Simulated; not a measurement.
Reactions of C4H12CdN2, SMILES `C[N](C)[Cd][N](C)C`.

Isolated molecules relaxed with PBE0-D4/def2-TZVP; ΔE leaves out vibrations. CCSD(T)/CBS adds triple-zeta CCSD(T) − MP2 to the extrapolated MP2 energy (def2 sets, frozen cores). This one scheme is used for every species, atoms too. DFT in def2-TZVPP. No spin–orbit coupling; open shells (•) take unrestricted orbitals. Spin–orbit coupling would lower the free atoms: a little for C. Elements past krypton have def2 core potentials. Bonds to Cd, Zn are less sure, by a few kJ/mol each and by 10 to 20 or more in all where they break to atoms, as the def2 sets lack core-valence functions. Scalar relativity is left out up to krypton. Each species was taken in one conformer, which may not be the lowest.

| reaction | ωB97M-V (eV) | CCSD(T)/CBS(def2) (eV) |
| --- | --- | --- |
| `C[N](C)[Cd][N](C)C` + CH₃SH → `C[S][Cd][N](C)C` + dimethylamine | -1.08 | -1.08 |
| `C[N](C)[Cd][N](C)C` + H₂S → `C[N](C)[Cd][SH]` + dimethylamine | -1.23 | -1.21 |
| `C[N](C)[Cd][N](C)C` + `CS[Si]O` → `C[S][Cd][N](C)C` + `CN(C)[Si]O` | -1.11 | -1.11 |
| `C[N](C)[Cd][N](C)C` + `C[S][Zn][Cl]` → `C[S][Cd][N](C)C` + `C[N](C)[Zn][Cl]` | -0.24 | -0.24 |
| `C[N](C)[Cd][N](C)C` → 4 C• + Cd (atom) + 12 H• + 2 N• | 69.42 | 69.03 |

Largest T1 diagnostic: 0.015, for Cd (atom).

Wall times of runs on species here: PBE0-D4/def2-TZVP vibrational analysis (7 runs), 2.9 s to 2.3 min each. They ran on 2 to 8 threads of Arm Neoverse V2 or Intel Xeon 6975P-C (where recorded), plus one NVIDIA H100 GPU for one of the runs. Some shared hosts and GPUs; development build.
